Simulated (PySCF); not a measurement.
CH4F2Ge.
SMILES: `F[CH](F)[GeH3]`

The closed-shell ground state was solved at several levels (PySCF, density fitting, gas phase). Geometry: PBE0-D3(BJ)/def2-SVP; no solvent, vibrations or thermal averaging. Relativistic effects, spin–orbit coupling among them, are left out although an element past zinc is present.

| level | basis functions | total energy (Eh) | HOMO (eV) | LUMO (eV) | gap (eV) | dipole (D) |
| --- | --- | --- | --- | --- | --- | --- |
| BHandHLYP/pcSseg-2 | 227 | -2317.1938 | -9.98 | 0.88 | 10.86 | 2.03 |
| PBE/def2-SVPD | 136 | -2316.1913 | -7.13 | -0.48 | 6.65 | 1.70 |
| CAM-B3LYP/pcSseg-2 | 227 | -2317.3846 | -9.98 | 1.05 | 11.03 | 1.94 |
| B3LYP/pcJ-1 (pcSseg-1 on Ge) | 162 | -2317.0150 | -8.28 | 0.47 | 8.75 | 1.82 |
| wB97X-D/pcSseg-2 | 227 | -2317.3230 | -10.41 | 1.98 | 12.39 | 1.86 |
| PBE0/6-31G* | 82 | -2316.3772 | -8.20 | 0.87 | 9.07 | 1.57 |
| LDA/pcSseg-2 | 227 | -2312.5509 | -7.20 | -0.65 | 6.55 | 1.72 |
| PBE0/def2-TZVPD | 207 | -2316.7816 | -8.53 | 0.12 | 8.65 | 1.79 |
| PBE0/STO-3G | 37 | -2289.4477 | -4.28 | 7.01 | 11.29 | 1.07 |
| LC-wPBE/pcSseg-2 | 227 | -2316.9283 | -11.25 | 2.20 | 13.45 | 1.94 |
| BHandHLYP/def2-SVPD | 136 | -2316.6242 | -10.06 | 0.74 | 10.80 | 2.07 |
| PBE0/cc-pVTZ | 189 | -2316.8042 | -8.43 | 0.53 | 8.96 | 1.69 |

What might PBE0/pcSseg-2 (227 basis functions) give for the same quantities?

Total energy -2316.8184 Eh, HOMO -8.54 eV, LUMO 0.28 eV, gap 8.82 eV, dipole 1.82 D.

Over all these levels, which gives the widest orbital gap and which the narrowest?

LC-wPBE/pcSseg-2 (range-separated hybrid) has the widest, 13.45 eV, and LDA/pcSseg-2 (LDA) the narrowest, 6.55 eV. The two share the basis. From the narrowest to the widest the HOMO moves by -4.05 eV and the LUMO by +2.85 eV.

How much does the basis alone move the frontier levels among the 5 PBE0 rows (the withheld one included)?

The HOMO by 4.26 eV and the LUMO by 6.89 eV. By rising basis size (HOMO, LUMO in eV): STO-3G -4.28, 7.01; 6-31G* -8.20, 0.87; cc-pVTZ -8.43, 0.53; def2-TZVPD -8.53, 0.12; pcSseg-2 -8.54, 0.28.

In the pcSseg-2 basis, how does the gap go with the fixed share of exact exchange?

LDA (0 %) 6.55 eV; PBE0 (25 %) 8.82 eV; BHandHLYP (50 %) 10.86 eV. Each rise in the share widens the gap here.

How far do the dipole and the HOMO energy spread over the levels?

The dipole runs from 1.07 to 2.07 D (mean 1.77 D) and the HOMO from -11.25 to -4.28 eV.

The pairwise dispersion term of wB97X-D wasn't added to the energies; at a given geometry it leaves orbitals and properties as they are.

Cost: 13 timed runs behind this (inputs of 8 atoms) took 2.5 to 39 s of wall time each (median 21 s), on one thread of various AMD EPYC and Arm Neoverse processors (where recorded). Among them: PBE0/STO-3G NMR shielding, 2.5 s; PBE0/cc-pVTZ NMR shielding, 11 s; LDA/pcSseg-2 NMR shielding, 17 s; BHandHLYP/pcSseg-2 NMR shielding, 22 s; CAM-B3LYP/pcSseg-2 NMR shielding, 30 s; TDDFT BHandHLYP/def2-SVPD, 39 s. Each time covers all that its run computed. Some hosts were shared with other jobs, which can slow a run.
